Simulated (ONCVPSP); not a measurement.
# How hard is this Cf ONCV potential?

ONCVPSP 4.0.1 input, shortened (lines: element, Z, core and valence counts, functional; n l f; lmax; l rc ep ncon nbas qcut; lloc lpopt rc5 dvloc0; l nproj debl; icmod fcfact rcfact), PBE, scalar-relativistic:

```
  Cf 98.00   12    6        4      upf
    1    0    2.00
    2    0    2.00
    2    1    6.00
    3    0    2.00
    3    1    6.00
    3    2   10.00
    4    0    2.00
    4    1    6.00
    4    2   10.00
    4    3   14.00
    5    0    2.00
    5    1    6.00
    5    2   10.00
    5    3    9.50
    6    0    2.00
    6    1    6.00
    6    2    0.50
    7    0    2.00
    3
    0    2.35    0.00    4    8    5.20
    1    1.95    0.00    4    8    6.40
    2    1.05    0.00    4    8   17.10
    3    1.00    0.00    3    8   12.50
    4    5    0.80    2.00
    0    2    1.30
    1    2    3.70
    2    2    2.90
    3    2    3.80
    3    2.00    1.55
```

Problem. For each optimised wave give the share of its norm inside rc, the residual kinetic energy above qcut (Ha) and the cutoffs (Ha) for errors of 10, 1, 0.1 and 0.01 mHa per electron.

Solution.

| wave | norm inside rc | residual KE | 10 mHa | 1 mHa | 0.1 mHa | 0.01 mHa |
| --- | --- | --- | --- | --- | --- | --- |
| 6s | 0.983 | 2.9e-06 | 4.1 | 8.8 | 10.9 | 12.6 |
| 7s | 0.106 | 8.2e-06 | 2.9 | 8.6 | 11.2 | 14.0 |
| 6p | 0.746 | 1.4e-05 | 11.1 | 15.4 | 18.1 | 22.5 |
| p projector 2 | 0.127 | 1.8e-04 | 12.9 | 17.5 | 25.1 | 62.5 |
| 5d | 0.860 | 8.1e-08 | 44.9 | 73.6 | 97.0 | 112.3 |
| 6d | 0.018 | 2.8e-09 | 34.0 | 44.6 | 75.6 | 100.6 |
| 5f | 0.454 | 2.9e-04 | 60.6 | 71.8 | 139.4 | 369.0 |
| f projector 2 | 0.059 | 2.4e-04 | 57.2 | 70.8 | 83.8 | 177.7 |

The occupied waves need 74 Ha and 139 Ha for 1 and 0.1 mHa. Note: ghosts flagged at negative energy: s at -585.0 eV, p at -316.9 eV; GHOST(+) flagged for s at 49.6 eV. A true bound ghost makes a file unfit for plane-wave use. 1 of 4 tests not solved or not reliable.

Run time: the ONCVPSP run behind this needed 6.4 s of wall time on one thread (processor not recorded).
